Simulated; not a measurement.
Reactions of BrCl3Sn (`[Cl][Sn]([Cl])([Cl])[Br]`).

Calculated with an electronic-structure code (gas phase, PBE0-D4/def2-TZVP geometries, no zero-point term in ΔE). CCSD(T)/CBS adds triple-zeta CCSD(T) − MP2 to the extrapolated MP2 energy (def2 sets, frozen cores). Functionals use def2-TZVPP. def2 core potentials past Kr. For Br, Mg, Sn outer-core shells are correlated without core-valence functions, which leaves a few kJ/mol of doubt a bond. Scalar relativity is left out up to krypton. One conformer a species, not always the lowest.

| reaction | B97M-V (eV) | LDA (SPW92) (eV) | r2SCAN-D4 (eV) |
| --- | --- | --- | --- |
| `[Cl][Sn]([Cl])([Cl])[Br]` + `CCC#N` → `N#[C][Sn]([Cl])([Cl])[Cl]` + `CCBr` | 1.50 | 1.57 | 1.52 |
| `[Cl][Sn]([Cl])([Cl])[Br]` + `BO[Si](O)(O)O` → `O[Si](O)(O)[O][Sn]([Cl])([Cl])[Cl]` + `BBr` | 1.00 | 1.08 | 1.01 |
| `[Cl][Sn]([Cl])([Cl])[Br]` + `[NH2][Mg][NH2]` → `[NH2][Sn]([Cl])([Cl])[Cl]` + `[NH2][Mg][Br]` | -0.71 | -0.65 | -0.72 |
| `[Cl][Sn]([Cl])([Cl])[Br]` + `O[SiH](O)S` → `[OH][Sn]([Cl])([Cl])[Br]` + `O[SiH](S)Cl` | 0.65 | 0.63 | 0.63 |
| `[Cl][Sn]([Cl])([Cl])[Br]` + `C#[C][Al]([NH2])[NH2]` → `C#[C][Sn]([Cl])([Cl])[Cl]` + `[NH2][Al]([NH2])[Br]` | -0.09 | -0.13 | -0.13 |
| `[Cl][Sn]([Cl])([Cl])[Br]` + `CC(C)N` → `CC(C)[NH][Sn]([Cl])([Cl])[Cl]` + HBr | 0.86 | 0.77 | 0.85 |

Problem. Give the CCSD(T)/CBS values in the same order. (An estimate is asked.)

Solution. The program gave: 1.41, 0.96, -0.68, 0.64, -0.19, 0.80 eV.

Largest T1 diagnostic: 0.012, for `N#[C][Sn]([Cl])([Cl])[Cl]`.

Wall-clock times of runs on species here (2 to 16 atoms): PBE0-D4/def2-TZVPP single point (19 runs), 0.5 to 11 s each on 2 to 5 threads, plus one NVIDIA H100 GPU for 2 of the runs; PBE0-D4/def2-TZVP vibrational analysis (19 runs), 3.5 s to 8.9 min each on 2 to 5 threads, plus one NVIDIA H100 GPU for 2 of the runs. They ran on various AMD EPYC and Arm Neoverse processors (where recorded). Some hosts and some GPUs were shared, and the program was a development build.
